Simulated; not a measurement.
A set of 12 reactions (ligand exchange), with CCSD(T)/CBS values in kJ/mol:

| reaction | ΔE |
| --- | --- |
| `[SiH3][SiH2][GeH3]` + HCl → `Cl[SiH2][GeH3]` + SiH₄ | -82.4 |
| `[CH3][AlH][SiH2][SeH]` + HCl → `Cl[SiH2][SeH]` + `[CH3][AlH2]` | -81.5 |
| `OC[SiH2]O` + `O[Si](O)(O)O` → `O[SiH2]O[Si](O)(O)O` + CH₃OH | -149.1 |
| `CSB(F)F` + NH₃ → `CSB(N)F` + H–F | 31.9 |
| `F[CH](F)[GaH2]` + HBr → `[GaH2][Br]` + `FCF` | -183.1 |
| `C[O][In]([NH2])[F]` + HBr → `[NH2][In]([F])[Br]` + CH₃OH | -110.6 |
| `OB(Cl)C=S` + H₂S → `S=CB(S)Cl` + H₂O | 67.6 |
| `C[Se][GaH][Cl]` + HCl → `[Cl][GaH][Cl]` + `C[SeH]` | -4.8 |
| `BNC(C)F` + `C[SiH2]O` → `BO[SiH2]C` + `CC(N)F` | -1.8 |
| `[OH][Hf]([F])([F])[F]` + `CCNC` → `CC[N](C)[Hf]([F])([F])[F]` + H₂O | 62.4 |
| `C[Si](F)(F)N=C=O` + HI → `C[Si](F)(F)I` + `N=C=O` | 22.7 |
| `CS[Si]O[SiH3]` + `[OH][In]([SH])[Cl]` → `[SiH3][O][In]([SH])[Cl]` + `CS[Si]O` | -9.7 |

Program: an electronic-structure code. Geometries: PBE0-D4/def2-TZVP. ΔE: electronic, gas phase. CCSD(T)/CBS adds triple-zeta CCSD(T) − MP2 to the extrapolated MP2 energy (def2 sets, frozen cores). This one scheme is used for every species. DFT in def2-TZVPP. Elements past krypton have def2 core potentials. For Br, Ga, Ge, Hf, I, In, Se outer-core shells are correlated without core-valence functions, which leaves a few kJ/mol of doubt a bond. Scalar relativity is left out up to krypton. One conformer a species, not always the lowest.

Q: Give the mean, mean absolute and largest difference (level minus CCSD(T)/CBS, kJ/mol) for: r2SCAN-D4, PBE0-D4, ωB97X-V, ωB97M-V, B2PLYP, r2SCAN, PBE0, HF/def2-TZVPP, CCSD/def2-TZVPP, CCSD(T)/def2-TZVPP, HF/def2-QZVPP, MP2/def2-QZVPP, SCS-MP2/def2-QZVPP, HF/CBS(def2). (Best estimate.)

A: Computed: 
| level | mean | mean absolute | largest |
| --- | --- | --- | --- |
| r2SCAN-D4 | 1.6 | 3.0 | 7.5 |
| PBE0-D4 | 1.7 | 4.5 | 9.7 |
| ωB97X-V | 1.4 | 4.3 | 10.5 |
| ωB97M-V | 0.5 | 5.0 | 9.6 |
| B2PLYP | 0.8 | 4.9 | 9.9 |
| r2SCAN | 1.7 | 3.5 | 8.6 |
| PBE0 | 2.1 | 5.8 | 12.4 |
| HF/def2-TZVPP | -4.8 | 20.5 | 31.1 |
| CCSD/def2-TZVPP | 1.4 | 4.0 | 12.5 |
| CCSD(T)/def2-TZVPP | 1.9 | 3.1 | 8.8 |
| HF/def2-QZVPP | -5.0 | 20.9 | 31.7 |
| MP2/def2-QZVPP | -3.4 | 3.7 | -9.9 |
| SCS-MP2/def2-QZVPP | -2.5 | 3.9 | -10.5 |
| HF/CBS(def2) | -5.0 | 21.0 | 31.7 |

The largest T1 diagnostic in the set is 0.018, for `N=C=O` (customary mark 0.02).

CCSD(T)/CBS is a level of theory with its own doubt, and the functionals carry their triple-zeta basis error, so these figures describe this set and don't rank the functionals.

Wall-clock times of runs on species here (2 to 16 atoms): PBE0-D4/def2-TZVPP single point (43 runs), 0.15 to 7 s each on 2 to 4 threads, plus one NVIDIA H100 GPU for 2 of the runs; B97M-V/def2-TZVPP single point (38 runs), 0.45 to 19 s each on 2 to 4 threads, plus one NVIDIA H100 GPU for one of the runs; CCSD(T)/def2-TZVPP single point (43 runs), 0.25 s to 6.5 min each on 2 to 4 threads, plus one NVIDIA H100 GPU for 9 of the runs; PBE0-D4/def2-TZVP vibrational analysis (38 runs), 0.8 s to 4.1 min each on 2 to 4 threads, plus one NVIDIA H100 GPU for 4 of the runs. They ran on various AMD EPYC, Arm Neoverse and Intel Xeon processors (where recorded). Some hosts and some GPUs were shared, so the times are rough. The program was a development build.
